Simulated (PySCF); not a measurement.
Members of one family of related compounds. Method: TDDFT B3LYP/def2-SVPD, vertical, gas phase, core orbitals frozen in the response (PySCF). Geometries: GFN2-xTB; one conformer of each isolated species. Triplets are in the Tamm–Dancoff approximation.

Question: Rank by computed lowest triplet energy, highest first.
A. `[SiH3]N[SiH]1C[SiH2]C1`
B. `FC(F)(F)[SiH]1C[SiH2]C1`
C. `FC(F)[SiH]1C[SiH2]C1`
D. `O=C[SiH]1C[SiH2]C1`
E. `O=C(O)[SiH]1C[SiH2]C1`
F. `C/N=C/[SiH]1C[SiH2]C1`
G. `[SiH3]S[SiH]1C[SiH2]C1`
H. `O=CN[SiH]1C[SiH2]C1`

Answer: B (6.16 eV), C (5.98 eV), A (5.46 eV), G (5.30 eV), H (5.13 eV), E (4.21 eV), F (3.48 eV), D (2.46 eV).

```tsv
SMILES	T1 (eV)	S1 (eV)	gap (eV)	f (S1)	LUMO (eV)	S1 mainly
FC(F)(F)[SiH]1C[SiH2]C1	6.16	6.37	7.48	0.000	-0.67	H→L (99%)
FC(F)[SiH]1C[SiH2]C1	5.98	6.18	7.24	0.000	-0.54	H→L (98%)
[SiH3]N[SiH]1C[SiH2]C1	5.46	5.69	6.71	0.007	-0.19	H→L (98%)
[SiH3]S[SiH]1C[SiH2]C1	5.30	5.58	6.53	0.011	-0.38	H→L+1 (97%)
O=CN[SiH]1C[SiH2]C1	5.13	5.60	7.17	0.001	-0.34	H→L (50%)
O=C(O)[SiH]1C[SiH2]C1	4.21	4.80	6.21	0.001	-1.31	H→L (89%)
C/N=C/[SiH]1C[SiH2]C1	3.48	4.22	5.61	0.002	-1.12	H→L (96%)
O=C[SiH]1C[SiH2]C1	2.46	3.11	4.75	0.001	-1.94	H→L (96%)
```

H and L stand for HOMO and LUMO.

Cost: 8 timed runs behind this (TDDFT B3LYP/def2-SVPD; inputs of 14 to 18 atoms) needed 26 to 95 s of wall time each (median 65 s), on one thread of various AMD EPYC, Arm Neoverse and Intel Xeon processors (where recorded). Some hosts were shared with other jobs.
